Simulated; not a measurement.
Reactions of CH7BN2O (`COB(N)N`).

Program: an electronic-structure code. Geometries: PBE0-D4/def2-TZVP. ΔE: electronic, gas phase. CBS: MP2 limit from def2 TZ/QZ plus the TZ coupled-cluster correction, frozen cores. This one scheme is used for every species. For Ge, Se outer-core shells are correlated without core-valence functions, which leaves a few kJ/mol of doubt a bond. Scalar relativity is left out up to krypton. Each species was taken in one conformer, which may not be the lowest.

Q: Order these by ΔE at CCSD(T)/CBS, lowest first. (Best estimate.)
A. `COB(N)N` + SiH₄ → `COB(N)[SiH3]` + NH₃
B. `COB(N)N` + `CCCCS` → `CCCCCS` + `NB(N)O`
C. `COB(N)N` + `[OH][GeH2][SeH]` → `C[O][GeH2][SeH]` + `NB(N)O`

A: B (-52.1 kJ/mol), C (+0.2 kJ/mol), A (+93.9 kJ/mol).

Largest T1 diagnostic: 0.013, for `COB(N)[SiH3]`.

Wall times of runs on species here: PBE0-D4/def2-TZVP vibrational analysis (6 runs), 7.5 s to 4.7 min each. They ran on 2 to 4 threads of various AMD EPYC and Arm Neoverse processors (where recorded). Some shared hosts; development build.
